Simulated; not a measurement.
All-electron atom: Tc IV in [Ar] 3d10 4s2 4p4 4d4 5s2 (not the ground configuration). Method: scalar-relativistic Kohn-Sham, r2SCAN, spin-polarised, spherical densities, finite nucleus; open shells are filled with parallel spins first (spin-orbit coupling, left out, can overturn this in heavy ions); meta-GGA in the generalised Kohn-Sham scheme; Fermi nuclear charge, rms radius 4.4112 fm; computed with a radial shooting solver on a logarithmic mesh with Libxc functionals.

X-ray form factor f0, the Fourier transform of the density (f0(0) = 40):

| sin(theta)/lambda (1/angstrom) | f0 (electrons) |
|---|---|
| 0.05 | 39.386 |
| 0.1 | 37.740 |
| 0.15 | 35.509 |
| 0.2 | 33.130 |
| 0.25 | 30.863 |
| 0.3 | 28.799 |
| 0.4 | 25.273 |
| 0.5 | 22.424 |
| 0.6 | 20.113 |
| 0.8 | 16.466 |
| 1 | 13.435 |
| 1.25 | 10.337 |
| 1.5 | 8.156 |
| 2 | 5.944 |

Timing: the run behind this took 0.25 s of wall time on one thread (processor not recorded).
